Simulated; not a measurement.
Input (r2SCANh/def2-TZVPD):

Input:
```yaml
crystal:
  periodic: [false, false, false]
  atoms:
    - {symbol: C, position_ang: [-0.70739095, 1.40696469, -0.75268804]}
    - {symbol: Si, position_ang: [1.05556192, 1.43158572, -0.49864700]}
    - {symbol: C, position_ang: [1.76747712, -0.32945434, -0.28639303]}
    - {symbol: Si, position_ang: [0.71023101, -1.37926594, 0.83735708]}
    - {symbol: C, position_ang: [-1.03533119, -1.48594922, 0.18595908]}
    - {symbol: Si, position_ang: [-1.83150066, 0.24032585, -0.01209568]}
    - {symbol: H, position_ang: [-1.15015388, 2.30109546, -1.19075523]}
    - {symbol: H, position_ang: [1.81776143, 2.08496070, -1.62650309]}
    - {symbol: H, position_ang: [1.65525996, 2.15203299, 0.69882349]}
    - {symbol: H, position_ang: [1.79696846, -0.80931939, -1.27019447]}
    - {symbol: H, position_ang: [2.79380735, -0.27697961, 0.09038840]}
    - {symbol: H, position_ang: [1.30415977, -2.75111507, 1.00276753]}
    - {symbol: H, position_ang: [0.70627258, -0.80652486, 2.21615351]}
    - {symbol: H, position_ang: [-1.65164609, -2.11126279, 0.83957246]}
    - {symbol: H, position_ang: [-1.00131418, -1.96394689, -0.79860506]}
    - {symbol: H, position_ang: [-2.39170326, 0.48217487, 1.38085073]}
    - {symbol: H, position_ang: [-3.10803381, 0.05247888, -0.79636791]}
basis:
  gaussian:
    orbitals: def2-TZVPD
hamiltonian:
  xc: {name: r2SCANh}
total_charge: -1
output: {forces: true}
```

End of the output:

```
integrals: 0.48 GiB planned
1908 factors; their error is unknown
mean field: 3.72 GiB planned
mean field evaluation 1: about -26909.9611 eV, gradient 7.3e1 eV
mean field evaluation 2: about -26867.5994 eV, gradient 1.2e2 eV
mean field evaluation 4: about -26922.0130 eV, gradient 9.2e0 eV
mean field evaluation 8: about -26922.2930 eV, gradient 3.2e-1 eV
mean field evaluation 16: about -26922.2705 eV, gradient 4.0e-3 eV
mean field -26922.27053014 eV, -989.3751934124 hartree, gradient 1.1e-5 eV, S^2 0.000000; 0 other end points of the search recorded, 0 dependent functions left out
the calculation of the forces begins
reference -26922.27055372 eV, -989.3751942787 hartree; 36, 36 occupied and 303, 303 virtual orbitals, 1908 factors
Total energy: -26922.27055372 eV, -989.3751942787 hartree
Atom 0 at    -0.707391     1.406965    -0.752688 Å, force     0.010844    -0.022515     0.009222 eV/Å
Atom 1 at     1.055562     1.431586    -0.498647 Å, force    -0.024518    -0.150164     0.014942 eV/Å
Atom 2 at     1.767477    -0.329454    -0.286393 Å, force    -0.070991     0.037708     0.050270 eV/Å
Atom 3 at     0.710231    -1.379266     0.837357 Å, force    -0.066863     0.103588    -0.143124 eV/Å
Atom 4 at    -1.035331    -1.485949     0.185959 Å, force     0.035635     0.081704     0.032301 eV/Å
Atom 5 at    -1.831501     0.240326    -0.012096 Å, force     0.123976    -0.088893    -0.010083 eV/Å
Atom 6 at    -1.150154     2.301095    -1.190755 Å, force    -0.006216     0.015512     0.001091 eV/Å
Atom 7 at     1.817761     2.084961    -1.626503 Å, force     0.010359     0.010809    -0.020618 eV/Å
Atom 8 at     1.655260     2.152033     0.698823 Å, force     0.006377     0.018499     0.029640 eV/Å
Atom 9 at     1.796968    -0.809319    -1.270194 Å, force     0.000543    -0.002390    -0.005602 eV/Å
Atom 10 at     2.793807    -0.276980     0.090388 Å, force    -0.005508    -0.001580    -0.005143 eV/Å
Atom 11 at     1.304160    -2.751115     1.002768 Å, force     0.012404    -0.029084     0.002391 eV/Å
Atom 12 at     0.706273    -0.806525     2.216154 Å, force    -0.000243     0.016970     0.040105 eV/Å
Atom 13 at    -1.651646    -2.111263     0.839572 Å, force     0.003324     0.002064    -0.006632 eV/Å
Atom 14 at    -1.001314    -1.963947    -0.798605 Å, force    -0.000293    -0.002735    -0.005461 eV/Å
Atom 15 at    -2.391703     0.482175     1.380851 Å, force    -0.008664     0.012293     0.032174 eV/Å
Atom 16 at    -3.108034     0.052479    -0.796368 Å, force    -0.020164    -0.001786    -0.015474 eV/Å
Dipole moment:     0.291200    -0.682533     0.056805 e Å
```

It need not be the lowest isomer of its formula. Whether it binds its extra electron was not tested at this geometry.
